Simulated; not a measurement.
Start from `C=C(C)[SiH2]F` and change one atom or group to get `C=C(C)[TeH]`.

PBE0-D4/def2-TZVP geometries, multiplicity 1. Each molecule was computed in one conformer, which needn't be the lowest.

Elements past krypton have def2 core potentials.  Spin–orbit coupling is left out; it splits and shifts lone-pair levels of the heavy atoms by tenths of an eV.

| property | `C=C(C)[SiH2]F` |
| --- | --- |
| HOMO–LUMO gap (PBE/def2-TZVPP) / eV | 5.27 |
| HOMO energy (PBE0/def2-TZVPP) / eV | -7.76 |
| size of the dipole moment (PBE/def2-TZVPP) / D | 1.77 |
| HOMO energy (PBE/def2-TZVPP) / eV | -6.65 |
| LUMO energy (B3LYP/def2-TZVPP) / eV | -0.59 |
| size of the dipole moment (B3LYP/def2-TZVPP) / D | 1.81 |

Question: What does the change do to each property? (Estimate.)

Answer: The calculation gave: 
| property | `C=C(C)[TeH]` | shift |
| --- | --- | --- |
| HOMO–LUMO gap (PBE/def2-TZVPP) / eV | 3.57 | -1.70 |
| HOMO energy (PBE0/def2-TZVPP) / eV | -6.07 | 1.69 |
| size of the dipole moment (PBE/def2-TZVPP) / D | 1.00 | -0.77 |
| HOMO energy (PBE/def2-TZVPP) / eV | -5.07 | 1.58 |
| LUMO energy (B3LYP/def2-TZVPP) / eV | -0.90 | -0.31 |
| size of the dipole moment (B3LYP/def2-TZVPP) / D | 0.97 | -0.84 |

With PBE0 the HOMO rises by 1.69 eV and the LUMO falls by 0.30 eV, so the gap narrows by about 1.99 eV. PBE moves the HOMO by 1.58 eV and ωB97M-V by 1.84 eV. Dipoles are sizes alone; their direction can turn.

B3LYP here is the variant with VWN-RPA as its local correlation; programs differ in this.

Positive LUMOs are unbound, so they and the gaps depend on the basis.

Wall-clock times of runs on species here (10 to 12 atoms): PBE0-D4/def2-TZVPP single point (2 runs), 1.9 to 2.2 s each; wB97M-V/def2-TZVPP single point (2 runs), 8 to 9 s each; PBE0-D4/def2-TZVP relaxation (2 runs), 15 to 22 s each. They ran on 4 threads of Arm Neoverse V2. The hosts were shared, so the times are rough. The program was a development build.
